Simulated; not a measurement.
The iron ion Fe3+, configuration [Ar] 3d5.

All-electron calculation, scalar-relativistic Kohn-Sham, AM05, spin-polarised, spherical densities, finite nucleus; open shells are filled with parallel spins first; Fermi nuclear charge, rms radius 3.7377 fm. Program: a radial shooting solver on a logarithmic mesh with Libxc functionals.

Energy parts (hartree):
part                       energy
total                 -1268.42698
kinetic                1283.23398
electron-nucleus      -3004.25434
Hartree                 505.31802
exchange-correlation    -52.72464

Orbitals (lengths in bohr, moments of r in powers of bohr):
| orbital | occ. | eigenvalue (hartree) | <r> | <r^4> |
|---|---|---|---|---|
| 1s up | 1 | -258.0341 | 0.05854 | 0.00005460 |
| 1s down | 1 | -258.0340 | 0.05854 | 0.00005459 |
| 2s up | 1 | -31.47722 | 0.2676 | 0.01249 |
| 2s down | 1 | -31.37374 | 0.2670 | 0.01236 |
| 2p up | 3 | -27.04081 | 0.2361 | 0.009554 |
| 2p down | 3 | -26.96229 | 0.2354 | 0.009421 |
| 3s up | 1 | -4.87652 | 0.8045 | 0.8928 |
| 3s down | 1 | -4.65988 | 0.8084 | 0.9152 |
| 3p up | 3 | -3.62788 | 0.8438 | 1.200 |
| 3p down | 3 | -3.41419 | 0.8506 | 1.254 |
| 3d up | 5 | -1.65921 | 0.9747 | 3.120 |
| 3d down | 0 | -1.45344 | 1.016 | 3.947 |

The highest occupied level is 3d up at -45.149 eV. The spin density at the nucleus is -1.622 e/bohr^3 (1s -0.083, 2s -3.196, 3s 1.656).

Run time: the calculation behind this needed 0.12 s (wall time) on one thread of Arm Neoverse V2. The host was shared with other jobs, which can slow a run.
